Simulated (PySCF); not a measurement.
States of one metal complex from SC-NEVPT2 in the d shell, PySCF, above the ground state:

```json
{"2S+1": "5", "degeneracy": "1", "energy / cm⁻¹": "0", "f (electric dipole)": "–"}
{"2S+1": "5", "degeneracy": "1", "energy / cm⁻¹": "1416", "f (electric dipole)": "3.0e-07"}
{"2S+1": "5", "degeneracy": "1", "energy / cm⁻¹": "1898", "f (electric dipole)": "0"}
{"2S+1": "5", "degeneracy": "1", "energy / cm⁻¹": "3919", "f (electric dipole)": "1.4e-05"}
{"2S+1": "5", "degeneracy": "1", "energy / cm⁻¹": "9459", "f (electric dipole)": "0"}
{"2S+1": "3", "degeneracy": "1", "energy / cm⁻¹": "14645", "f (electric dipole)": "–"}
{"2S+1": "3", "degeneracy": "1", "energy / cm⁻¹": "17442", "f (electric dipole)": "–"}
{"2S+1": "3", "degeneracy": "1", "energy / cm⁻¹": "19100", "f (electric dipole)": "–"}
{"2S+1": "3", "degeneracy": "1", "energy / cm⁻¹": "19246", "f (electric dipole)": "–"}
{"2S+1": "3", "degeneracy": "1", "energy / cm⁻¹": "20192", "f (electric dipole)": "–"}
{"2S+1": "3", "degeneracy": "1", "energy / cm⁻¹": "20521", "f (electric dipole)": "–"}
{"2S+1": "3", "degeneracy": "1", "energy / cm⁻¹": "20881", "f (electric dipole)": "–"}
```

Task: Which of these complexes, all computed at model or optimised geometries, gave the data?
A. [Cr(NCSe)4]2- (d4, square planar)
B. [Fe(SeH)4]2- (d6, tetrahedral)
C. [Mn(CN)5]2- (d4, trigonal bipyramidal)
D. [FeF5]3- (d6, trigonal bipyramidal)

Result: D. [FeF5]3- (d6, trigonal bipyramidal) has 5A2, then 5B1 at 1416, 5A1 at 1898 cm⁻¹ (NEVPT2). The others: [Mn(CN)5]2- (d4, trigonal bipyramidal) has 5A1', then 3A2'' at 15251, 3A1'' at 15730 cm⁻¹ (NEVPT2); [Fe(SeH)4]2- (d6, tetrahedral) has 5B (from 5E), then 5A (from 5E) at 2220, 5E (from 5T2) at 4170 cm⁻¹ (NEVPT2); [Cr(NCSe)4]2- (d4, square planar) has 5A', then 3A' at 18044, a 2S+1 = 3 state (69 % 3H) at 18309 cm⁻¹ (NEVPT2).

The d shell alone is too small an active space for [Mn(CN)5]2- (an active orbital has only 0.68 squared overlap with the free ion's shell): its levels, fitted parameters, g values and moments show what this model gives and aren't sound predictions.

On [FeF5]3-: NEVPT2 lifts 5B2 from 3253 to 3919 cm⁻¹; on the d shell alone such lifts tend to overshoot.

Time and hardware: 4 timed runs behind this (inputs of 6 to 13 atoms) needed 11 s to 2.4 min of wall time each, on one thread of various Arm Neoverse and Intel Xeon processors. The hosts were shared with other jobs, which can slow a run.
